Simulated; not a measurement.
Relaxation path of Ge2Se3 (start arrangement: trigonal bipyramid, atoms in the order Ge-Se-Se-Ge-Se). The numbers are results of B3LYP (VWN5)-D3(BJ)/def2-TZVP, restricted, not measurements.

```xyz
5

Ge     1.4145     0.0000     0.0000
Se    -0.7072     1.2250     0.0000
Se    -0.7072    -1.2250     0.0000
Ge     0.0000     0.0000     2.0090
Se     0.0000     0.0000    -2.0090
```
Charge 0, spin multiplicity 1.

Energy above the end point at the optimiser's evaluations (trial steps that it rejected included):

```
evaluation | kcal/mol
        1 | ############################## 87.02
        2 | ################### 54.13
        3 | ################# 48.33
        4 | ############# 38.59
        5 | ############ 36.25
        6 | ########### 31.72
        7 | ######### 25.55
        8 | ##### 14.85
        9 | ## 5.07
       10 | # 1.58
       11 |  0.64
       12 |  0.14
       13 |  0.03
       14 |  0.01
       15 |  0.00
       16 |  0.00
       17 |  0.00
```

Distances along the way (Å):

| evaluation | Ge1–Se2 | Ge1–Se3 | Ge1–Ge4 | Se2–Se5 |
|---|---|---|---|---|
| 1 | 2.45 | 2.45 | 2.46 | 2.46 |
| 4 | 2.74 | 2.74 | 2.82 | 3.21 |
| 7 | 2.76 | 2.76 | 3.54 | 3.52 |
| 10 | 3.11 | 3.11 | 4.29 | 4.03 |
| 13 | 3.37 | 3.37 | 4.34 | 4.38 |
| 17 | 3.36 | 3.36 | 4.27 | 4.34 |

Outcome: it ends as a unit of GeSe2 + GeSe held by two equal long contacts, Ge1···Se2 and Ge1···Se3, of 3.36 Å. The path keeps the mirror plane of the start (Cs), and whether the end point is a minimum or a saddle was not tested (no Hessian). The multiplicity was held at 1; other spin states were not compared, and one may lie lower.
